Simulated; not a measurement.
Results of a calculation; reference values are marked as such.
Rn IV, 83 electrons, occupied as [Hg] 6p3 (the NIST ground configuration).

Level of theory: scalar-relativistic Kohn-Sham, SCAN, spin-polarised, spherical densities, finite nucleus; open shells are filled with parallel spins first (spin-orbit coupling, left out, can overturn this in heavy ions); meta-GGA in the generalised Kohn-Sham scheme; Fermi nuclear charge, rms radius 5.6915 fm (a radial shooting solver on a logarithmic mesh with Libxc functionals).

Energy parts (hartree):
total: -23548.8070
kinetic: 26986.1573
electron-nucleus: -58970.5288
Hartree: 8855.7306
exchange-correlation: -420.1661

Orbitals (lengths in bohr, moments of r in powers of bohr; <r^-3> diverges for s and p1/2):
orbital  occ.  eigenvalue (hartree)   <1/r>      <r>  <r^-3>
1s up       1             -3627.030   109.2  0.01504       -
1s down     1             -3627.027   109.2  0.01504       -
2s up       1             -662.6427   25.73  0.06323       -
2s down     1             -662.6410   25.73  0.06323       -
2p up       3             -562.0936   22.18  0.05799   35870
2p down     3             -562.0908   22.18  0.05799   35870
3s up       1             -163.9248   9.529   0.1630       -
3s down     1             -163.9226   9.529   0.1630       -
3p up       3             -135.3521   8.511   0.1659    8482
3p down     3             -135.3495   8.511   0.1659    8481
3d up       5             -107.8659   7.945   0.1507   993.8
3d down     5             -107.8630   7.945   0.1507   993.8
4s up       1             -40.23439   4.122   0.3564       -
4s down     1             -40.23144   4.121   0.3565       -
4p up       3             -30.83911   3.683   0.3812    2142
4p down     3             -30.83653   3.683   0.3812    2142
4d up       5             -20.46271   3.319   0.3986   225.6
4d down     5             -20.45891   3.319   0.3986   225.6
4f up       7              -9.19811   2.950   0.4072   47.95
4f down     7              -9.19250   2.951   0.4071   47.97
5s up       1              -8.67840   1.784   0.7698       -
5s down     1              -8.67728   1.781   0.7710       -
5p up       3              -5.93949   1.543   0.8699   443.1
5p down     3              -5.94274   1.541   0.8701   441.5
5d up       5              -2.87746   1.224    1.073   34.69
5d down     5              -2.86475   1.233    1.064   35.18
6s up       1              -1.94053  0.7178    1.797       -
6s down     1              -1.82863  0.7359    1.763       -
6p up       3              -1.33303  0.5924    2.144   65.59

The highest occupied level is 6p up at -36.274 eV. The density falls to 0.001 e/bohr^3 at r = 3.75 bohr. The spin density at the nucleus is -23.99 e/bohr^3 (1s -1.18, 2s 0.48, 3s 2.48, 4s 3.87, 5s 14.96, 6s -44.60). Spin moment in Bohr magnetons: 3. The electron density at the nucleus is 4.092e+06 e/bohr^3 (large components only).

Empty levels of this run are not shown, since the potential may be unsettled where no density lies.

Cost: the run behind this took 0.31 s (wall time) on one thread (processor not recorded).
